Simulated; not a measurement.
Species: the bohrium ion Bh7+. Configuration: [Rn] 5f14.

Calculated with a radial shooting solver on a logarithmic mesh with Libxc functionals: scalar-relativistic Kohn-Sham, PBE, spin-polarised, spherical densities, point nucleus.

Energy parts (eV):
part                       energy
total                 -1130880.92
kinetic                1459776.15
electron-nucleus      -2973105.98
Hartree                 399417.13
exchange-correlation    -16968.21

Orbitals (lengths in bohr, moments of r in powers of bohr):
1s: occ. 2; eigenvalue (eV) -170883.3; <1/r> 169.8
2s: occ. 2; eigenvalue (eV) -34093.79; <1/r> 39.96
2p: occ. 6; eigenvalue (eV) -26294.01; <1/r> 29.46
3s: occ. 2; eigenvalue (eV) -9073.737; <1/r> 14.35
3p: occ. 6; eigenvalue (eV) -6981.352; <1/r> 11.50
3d: occ. 10; eigenvalue (eV) -5614.844; <1/r> 10.43
4s: occ. 2; eigenvalue (eV) -2581.152; <1/r> 6.273
4p: occ. 6; eigenvalue (eV) -1904.274; <1/r> 5.191
4d: occ. 10; eigenvalue (eV) -1383.557; <1/r> 4.661
4f: occ. 14; eigenvalue (eV) -881.5933; <1/r> 4.313
5s: occ. 2; eigenvalue (eV) -698.8411; <1/r> 2.942
5p: occ. 6; eigenvalue (eV) -477.5056; <1/r> 2.433
5d: occ. 10; eigenvalue (eV) -292.5855; <1/r> 2.064
5f: occ. 14; eigenvalue (eV) -122.7166; <1/r> 1.592
6s: occ. 2; eigenvalue (eV) -184.2937; <1/r> 1.304
6p: occ. 6; eigenvalue (eV) -127.2668; <1/r> 1.026

The highest occupied level is 5f at -122.72 eV. For comparison, the ionisation energy in NIST's Atomic Spectra Database is 134 eV (theoretical). In exact Kohn-Sham theory the highest level is minus the ionisation energy, but local and semilocal functionals leave it too shallow, through self-interaction and a potential that decays too fast; potentials with the right tail come closer. Summed over all electrons, <r^2> = 34.67 bohr^2, which gives a Langevin (diamagnetic) susceptibility term of -27.5 x 10^-6 cm^3/mol. The density falls to 0.001 e/bohr^3 at r = 2.68 bohr.

Beside tabulated values, note that scalar-relativistic runs lack spin-orbit coupling.

The calculation behind this took 0.5 s of wall time on one thread (processor not recorded).
